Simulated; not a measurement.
Species: In XXXVIII. Configuration: [Ne] 3s2 (the NIST ground configuration).

All-electron calculation, scalar-relativistic Kohn-Sham, exchange-only LDA, spin-polarised, spherical densities, point nucleus. Program: a radial shooting solver on a logarithmic mesh with Libxc functionals.

Energy parts (eV):
| part | energy |
|---|---|
| total | -127842.018 |
| kinetic | 134400.123 |
| electron-nucleus | -275748.492 |
| Hartree | 15723.069 |
| exchange | -2216.718 |

Orbitals (lengths in bohr, moments of r in powers of bohr; <r^-3> diverges for s and p1/2; r(max) is where P^2 peaks):
\begin{tabular}{lrrrrrr}
orbital & occ. & eigenvalue (eV) & <r^-3> & <r> & <1/r> & r(max) \\ \hline
1s & 2 & -29976.37 & - & 0.02972 & 51.83 & 0.01923 \\
2s & 2 & -6281.186 & - & 0.1265 & 12.01 & 0.1078 \\
2p & 6 & -5883.696 & 4524 & 0.1100 & 11.55 & 0.08602 \\
3s & 2 & -2520.284 & - & 0.3052 & 4.903 & 0.2898 \\
\end{tabular}

The highest occupied level is 3s at -2520.3 eV. Summed over all electrons, <r^2> = 0.3399 bohr^2, which gives a Langevin (diamagnetic) susceptibility term of -0.269 x 10^-6 cm^3/mol. The density falls to 0.001 e/bohr^3 at r = 0.79 bohr. For comparison, the ionisation energy in NIST's Atomic Spectra Database is 2555 eV (semi-empirical). In exact Kohn-Sham theory the highest level is minus the ionisation energy, but local and semilocal functionals leave it too shallow, through self-interaction and a potential that decays too fast; potentials with the right tail come closer.

Run time: the calculation behind this took 0.08 s (wall time) on one thread (processor not recorded).
